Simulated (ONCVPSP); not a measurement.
PBE ONCV dataset for N (Z = 7), scalar-relativistic all-electron reference.

The input file (ONCVPSP 4.0.1):

```
# ATOM AND REFERENCE CONFIGURATION
# atsym  z   nc   nv     iexc    psfile
  N 7.00    1    2        4      upf
#
#   n    l    f
    1    0    2.00
    2    0    2.00
    2    1    2.00
#
# PSEUDOPOTENTIAL AND OPTIMIZATION
# lmax
    2
#
#   l,   rc,      ep,       ncon, nbas, qcut
    0    0.80    0.00    3    7    8.60
    1    2.30    0.00    4    7    6.90
    2    1.80    0.07    4    9    5.80
#
# LOCAL POTENTIAL
# lloc, lpopt,  rc(5),   dvloc0
    4    4    0.60    0.00
#
# VANDERBILT-KLEINMAN-BYLANDER PROJECTORs
# l, nproj, debl
    0    2    1.90
    1    2    1.10
    2    2    2.70
#
# MODEL CORE CHARGE
# icmod, fcfact, rcfact
    0    0.00    0.00
#
# LOG DERIVATIVE ANALYSIS
# epsh1, epsh2, depsh
   -3.00    5.00    0.02
#
# OUTPUT GRID
# rlmax, drl
    6.00    0.01
#
# TEST CONFIGURATIONS
# ncnf
    4
# nvcnf
#   n    l    f
    2
    2    0    2.00
    2    1    3.00
#
    2
    2    0    2.00
    2    1    1.00
#
    2
    2    0    2.00
    2    1    0.00
#
    2
    2    0    2.00
    2    1    2.50
#
```

Command:

```bash
oncvpsp.x < N.dat > N.out
```

Resulting log (shortened: citation, most of the input echo, consistency checks and plot data are left out):

```
ONCVPSP  (Optimized Norm-Conservinng Vanderbilt PSeudopotential)
scalar-relativistic version 4.0.1

#   n    l    f        energy (Ha)
    1    0    2.00    -1.4761442E+01
    2    0    2.00    -1.1929640E+00
    2    1    2.00    -7.6027961E-01

Reference configufation results
  iterations    22
  all-electron total energy (Ha)   -5.39535657D+01

Begin loop to  construct optimized pseudo wave functions
and semi-local pseudopoentials for all angular momenta

   Wellstate for l =  0  n =  3
     eigenvalue =   0.7070
     asymptotic potential =   1.2070
     half-point radius =  2.1262

Calculating optimized projector #   1

 for l=   0

    Fraction of norm inside rc  0.199809
    Optimizing pswf for qcut=   8.60 a_B^-1,  ecut=  36.98 Ha
    Residual kinetic energy error=  1.69D-04 Ha

    Energy error per electron        Cutoff
         Ha          eV             Ha
         0.01000     0.27211       21.17
         0.00100     0.02721       30.48
         0.00010     0.00272       40.00
         0.00001     0.00027      119.75

Calculating optimized projector #   2

 for l=   0

    Fraction of norm inside rc  0.062159
    Optimizing pswf for qcut=   8.60 a_B^-1,  ecut=  36.98 Ha
    Residual kinetic energy error=  2.97D-04 Ha

    Energy error per electron        Cutoff
         Ha          eV             Ha
         0.01000     0.27211       17.47
         0.00100     0.02721       28.01
         0.00010     0.00272      161.35
         0.00001     0.00027      318.48

   Wellstate for l =  1  n =  4
     eigenvalue =   0.3397
     asymptotic potential =   0.8397
     half-point radius =  6.9258

Calculating optimized projector #   1

 for l=   1

    Fraction of norm inside rc  0.923776
    Optimizing pswf for qcut=   6.89 a_B^-1,  ecut=  23.75 Ha
    Residual kinetic energy error=  4.46D-08 Ha

    Energy error per electron        Cutoff
         Ha          eV             Ha
         0.01000     0.27211       11.49
         0.00100     0.02721       14.85
         0.00010     0.00272       17.57
         0.00001     0.00027       19.64

Calculating optimized projector #   2

 for l=   1

    Fraction of norm inside rc  0.112885
    Optimizing pswf for qcut=   6.89 a_B^-1,  ecut=  23.75 Ha
    Residual kinetic energy error=  2.96D-07 Ha

    Energy error per electron        Cutoff
         Ha          eV             Ha
         0.01000     0.27211       10.61
         0.00100     0.02721       14.74
         0.00010     0.00272       18.02
         0.00001     0.00027       20.56

   Wellstate for l =  2  n =  3
     eigenvalue =   0.0700
     asymptotic potential =   0.5700
     half-point radius =  5.6506

   Wellstate for l =  2  n =  5
     eigenvalue =   2.7700
     asymptotic potential =   3.2700
     half-point radius =  3.5825

Calculating optimized projector #   1

 for l=   2

    Fraction of norm inside rc  0.058369
    Optimizing pswf for qcut=   5.81 a_B^-1,  ecut=  16.88 Ha
    Residual kinetic energy error=  4.36D-06 Ha

    Energy error per electron        Cutoff
         Ha          eV             Ha
         0.01000     0.27211        3.18
         0.00100     0.02721        7.40
         0.00010     0.00272       11.72
         0.00001     0.00027       15.48

Calculating optimized projector #   2

 for l=   2

    Fraction of norm inside rc  0.149841
    Optimizing pswf for qcut=   5.81 a_B^-1,  ecut=  16.88 Ha
    Residual kinetic energy error=  7.71D-04 Ha

    Energy error per electron        Cutoff
         Ha          eV             Ha
         0.01000     0.27211       11.74
         0.00100     0.02721       16.37
         0.00010     0.00272       30.50
         0.00001     0.00027      105.11

Construct Vanderbilt / Kleinmman-Bylander projectors

B matrix Hermiticity error, ll=   0
   1   2    8.5303E-05

  Orthonormal projector coefficients  1.6422E+01  5.2089E+00

B matrix Hermiticity error, ll=   1
   1   2   -2.5702E-05

  Orthonormal projector coefficients -2.3335E+00 -1.0350E+00

B matrix Hermiticity error, ll=   2
   1   2   -2.9919E-05

  Orthonormal projector coefficients -1.1933E+01 -1.4543E+00

Pseudoatom total energy   -9.024784

Diagnostic tests using Vanderbilt-Kleinman-Bylander pseudopotentials
  1 or more projectors used as specified by nproj input data

   l    rcore       rmatch      e in        delta e   norm test  slope test

   0   0.8037126   0.8281151  -1.1929640  -0.0000099   1.0000103   1.0000008
   0   0.8037126   0.8281151   0.7070360   0.0005367   1.0000785   1.0000785

   1   2.3032729   2.3732052  -0.7602796  -0.0000003   1.0000298   1.0000323
   1   2.3032729   2.3732052   0.3397204   0.0000043   1.0000408   1.0000408

   2   1.8023046   1.8570265   0.0700000   0.0000053   1.0000649   1.0000649
   2   1.8023046   1.8570265   2.7700000  -0.0000356   1.0014592   1.0014592

 Testing for bound ghosts
   n   l    E NL Schr. Eq   E Basis Diag.   E Cutoff

   1   0       -1.192974       -1.077062    287.79

   2   1       -0.760280       -0.760247     42.09

   3   2       -0.070489        0.096483    135.53

 Testing for highly-localized positive-energy ghosts
       l    <radius>/rc     E Basis Diag.   E Cutoff

       2        0.477876        3.594521    135.53  WARNING - GHOST(+)

Test configuration 0

   n   l     f        eae           eps        diff
   1   0  2.0000  -14.76144207
   2   0  2.0000   -1.19296401   -1.19297392   -9.91D-06
   2   1  2.0000   -0.76027961   -0.76027995   -3.47D-07

    Total energies and differences
      AE_ref= -5.39535657D+01  AE_tst= -5.39535657D+01  dif=  0.00D+00
      PS_ref= -9.02478431D+00  PS_tst= -9.02478431D+00  dif=  1.42D-14
      PSP excitation error= -1.42D-14

Test configuration 1

   n   l     f        eae           eps        diff
   1   0  2.0000  -14.13822183
   2   0  2.0000   -0.68290674   -0.68179977    1.11D-03
   2   1  3.0000   -0.26054783   -0.26493632   -4.39D-03

    Total energies and differences
      AE_ref= -5.39535657D+01  AE_tst= -5.44530351D+01  dif= -4.99D-01
      PS_ref= -9.02478431D+00  PS_tst= -9.52772917D+00  dif= -5.03D-01
      PSP excitation error=  3.48D-03

Test configuration 2

   n   l     f        eae           eps        diff
   1   0  2.0000  -15.57681778
   2   0  2.0000   -1.80659260   -1.79599404    1.06D-02
   2   1  1.0000   -1.37852229   -1.35332639    2.52D-02

    Total energies and differences
      AE_ref= -5.39535657D+01  AE_tst= -5.28932188D+01  dif=  1.06D+00
      PS_ref= -9.02478431D+00  PS_tst= -7.97481755D+00  dif=  1.05D+00
      PSP excitation error=  1.04D-02

Test configuration 3

   n   l     f        eae           eps        diff
   1   0  2.0000  -16.56788995
   2   0  2.0000   -2.50354763   -2.46324044    4.03D-02

    Total energies and differences
      AE_ref= -5.39535657D+01  AE_tst= -5.11629894D+01  dif=  2.79D+00
      PS_ref= -9.02478431D+00  PS_tst= -6.29506991D+00  dif=  2.73D+00
      PSP excitation error=  6.09D-02

Test configuration 4

   n   l     f        eae           eps        diff
   1   0  2.0000  -14.42426517
   2   0  2.0000   -0.92317286   -0.92363933   -4.66D-04
   2   1  2.5000   -0.49404580   -0.49813596   -4.09D-03

    Total energies and differences
      AE_ref= -5.39535657D+01  AE_tst= -5.42658563D+01  dif= -3.12D-01
      PS_ref= -9.02478431D+00  PS_tst= -9.33829594D+00  dif= -3.14D-01
      PSP excitation error=  1.22D-03
```

The run took about 2.5 s on one core of a shared server CPU.
